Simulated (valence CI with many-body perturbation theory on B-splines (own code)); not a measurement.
**Bh⁹²⁺: calculated level list**

Calculated by valence CI with perturbative core correlation (CI+MBPT): five valence electrons over a frozen Dirac-Fock core [Ne], radial functions for each j: 9 s, 9 p, 8 d, 6 f, 3 g, 1 h, with the one-electron correlation potential Σ1, the two-electron term Σ2, the three-electron term Σ3, Breit, model QED; selected CI, second order for the rest, scaled by the run's own slope (own B-spline code, finite nucleus).

The last digits are not significant, and no measured levels were compared; by estimate large intervals hold to a few tenths of a per cent, small ones and those within an open d or f shell to about a per cent. Among the levels kept, up to 1300 cm⁻¹ of a level comes from second order outside the variational space, and about a tenth of that is noise between levels of different J, which matters for small intervals.

Levels 1 to 34 of 34, with energies above the lowest level, (3s^2 3p1/2^2 3p3/2) J=3/2. "Leading %" is the weight of the configuration and term that name the level; weights of strongly mixed levels are sums over their largest components and can fall short, so below about 35 % the name and the second component can differ from the true leading terms, or belong to a minority configuration. In the jj column 3d3/2^4 stands for four electrons in 3d with j = 3/2.

| No. | Configuration | Term | J | E (Ry) | Leading % | Leading jj | Second component | g |
| --- | --- | --- | --- | --- | --- | --- | --- | --- |
| 1 | 3s²3p³ | ²P° | 3/2 | 0.00 | 50 | 3s^2 3p1/2^2 3p3/2 (100 %) | 28 % 3s²3p³ ²D° | 1.308 |
| 2 | 3s²3p²3d | ²D | 3/2 | 27.37 | 44 | 3s^2 3p1/2^2 3d3/2 (100 %) | 32 % 3s²3p²3d ⁴F | 0.766 |
| 3 | 3s²3p²3d | ²D | 5/2 | 61.54 | 37 | 3s^2 3p1/2^2 3d5/2 (100 %) | 18 % 3s²3p²3d ⁴D | 1.173 |
| 4 | 3s²3p³ | ⁴S° | 3/2 | 167.64 | 55 | 3s^2 3p1/2 3p3/2^2 (100 %) | 44 % 3s²3p³ ²D° | 1.440 |
| 5 | 3s²3p³ | ²D° | 5/2 | 168.81 | 100 | 3s^2 3p1/2 3p3/2^2 (100 %) |  | 1.166 |
| 6 | 3s²3p³ | ²P° | 1/2 | 170.72 | 100 | 3s^2 3p1/2 3p3/2^2 (100 %) |  | 0.619 |
| 7 | 3s3p⁴ | ⁴P | 5/2 | 191.40 | 62 | 3s 3p1/2^2 3p3/2^2 (92 %) | 30 % 3s3p⁴ ²D | 1.410 |
| 8 | 3s²3p²3d | ⁴F | 3/2 | 193.61 | 25 | 3s^2 3p1/2 3p3/2 3d3/2 (64 %) | 20 % 3s²3p²3d ²P | 1.064 |
| 9 | 3s²3p²3d | ⁴F | 5/2 | 194.41 | 47 | 3s^2 3p1/2 3p3/2 3d3/2 (97 %) | 41 % 3s²3p²3d ²F | 0.957 |
| 10 | 3s²3p²3d | ⁴D | 1/2 | 194.57 | 42 | 3s^2 3p1/2 3p3/2 3d3/2 (61 %) | 25 % 3s3p⁴ ²S | 0.959 |
| 11 | 3s²3p²3d | ⁴D | 1/2 | 195.18 | 38 | 3s^2 3p1/2 3p3/2 3d3/2 (62 %) | 25 % 3s3p⁴ ²S | 1.155 |
| 12 | 3s²3p²3d | ²D | 3/2 | 195.33 | 23 | 3s^2 3p1/2 3p3/2 3d3/2 (74 %) | 22 % 3s²3p²3d ⁴D | 0.948 |
| 13 | 3s²3p²3d | ²G | 7/2 | 195.67 | 58 | 3s^2 3p1/2 3p3/2 3d3/2 (100 %) | 25 % 3s²3p²3d ²F | 0.983 |
| 14 | 3s²3p²3d | ²D | 5/2 | 199.80 | 37 | 3s^2 3p1/2 3p3/2 3d3/2 (95 %) | 24 % 3s²3p²3d ²F | 1.122 |
| 15 | 3s²3p²3d | ²P | 1/2 | 201.67 | 31 | 3s^2 3p1/2 3p3/2 3d3/2 (77 %) | 24 % 3s²3p²3d ⁴P | 1.666 |
| 16 | 3s²3p²3d | ²D | 3/2 | 202.28 | 22 | 3s^2 3p1/2 3p3/2 3d3/2 (61 %) | 21 % 3s3p⁴ ²P | 1.180 |
| 17 | 3s3p³3d | ⁴D° | 5/2 | 218.38 | 28 | 3s 3p1/2^2 3p3/2 3d3/2 (97 %) | 15 % 3s3p³3d ⁶D° | 1.209 |
| 18 | 3s3p³3d | ⁴D° | 3/2 | 218.56 | 29 | 3s 3p1/2^2 3p3/2 3d3/2 (96 %) | 17 % 3s3p³3d ⁶D° | 1.174 |
| 19 | 3s3p³3d | ⁴P° | 1/2 | 218.99 | 47 | 3s 3p1/2^2 3p3/2 3d3/2 (99 %) | 23 % 3s3p³3d ⁶D° | 2.207 |
| 20 | 3s3p³3d | ²F° | 7/2 | 219.74 | 28 | 3s 3p1/2^2 3p3/2 3d3/2 (99 %) | 21 % 3s3p³3d ⁴F° | 1.182 |
| 21 | 3s3p³3d | ²D° | 3/2 | 221.41 | 19 | 3s 3p1/2^2 3p3/2 3d3/2 (79 %) | 11 % 3s3p³3d ⁴D° | 1.011 |
| 22 | 3s²3p3d² | ⁴G° | 5/2 | 221.48 | 32 | 3s^2 3p1/2 3d3/2^2 (65 %) | 24 % 3s²3p3d² ²F° | 0.787 |
| 23 | 3s3p³3d | ⁴D° | 1/2 | 222.96 | 35 | 3s 3p1/2^2 3p3/2 3d3/2 (77 %) | 25 % 3s3p³3d ²P° | 0.532 |
| 24 | 3s3p³3d | ²F° | 5/2 | 224.80 | 20 | 3s 3p1/2^2 3p3/2 3d3/2 (67 %) | 16 % 3s²3p3d² ⁴G° | 0.865 |
| 25 | 3s²3p²3d | ⁴D | 7/2 | 226.97 | 48 | 3s^2 3p1/2 3p3/2 3d5/2 (100 %) | 36 % 3s²3p²3d ⁴F | 1.287 |
| 26 | 3s²3p²3d | ²G | 9/2 | 228.29 | 66 | 3s^2 3p1/2 3p3/2 3d5/2 (100 %) | 34 % 3s²3p²3d ⁴F | 1.156 |
| 27 | 3s²3p²3d | ²P | 3/2 | 228.63 | 48 | 3s^2 3p1/2 3p3/2 3d5/2 (100 %) | 22 % 3s²3p²3d ⁴P | 1.297 |
| 28 | 3s²3p²3d | ²F | 5/2 | 229.04 | 41 | 3s^2 3p1/2 3p3/2 3d5/2 (100 %) | 24 % 3s²3p²3d ²D | 1.081 |
| 29 | 3s²3p3d² | ²P° | 1/2 | 229.41 | 39 | 3s^2 3p1/2 3d3/2^2 (77 %) | 27 % 3s²3p3d² ⁴D° | 0.619 |
| 30 | 3s²3p3d² | ²D° | 3/2 | 230.19 | 33 | 3s^2 3p1/2 3d3/2^2 (76 %) | 24 % 3s²3p3d² ⁴F° | 0.805 |
| 31 | 3s²3p²3d | ⁴P | 5/2 | 230.74 | 42 | 3s^2 3p1/2 3p3/2 3d5/2 (99 %) | 38 % 3s²3p²3d ²D | 1.282 |
| 32 | 3s²3p²3d | ²F | 7/2 | 231.25 | 70 | 3s^2 3p1/2 3p3/2 3d5/2 (100 %) | 17 % 3s²3p²3d ⁴F | 1.120 |
| 33 | 3s²3p²3d | ²D | 3/2 | 232.35 | 59 | 3s^2 3p1/2 3p3/2 3d5/2 (100 %) | 23 % 3s²3p²3d ²P | 0.922 |
| 34 | 3s²3p²3d | ²P | 1/2 | 232.59 | 54 | 3s^2 3p1/2 3p3/2 3d5/2 (99 %) | 39 % 3s²3p²3d ²S | 1.213 |

The ionisation energy to 3s²3p² ³P0 of the next ion comes out as 14503 eV (NIST: 14500 ± 400 eV (theoretical)). All 34 levels together are meant to be complete up to 239.97 Ry.

Timing: the run behind this needed 34 s of wall time on one thread of Arm Neoverse V1. The host was shared, so the time is rough.
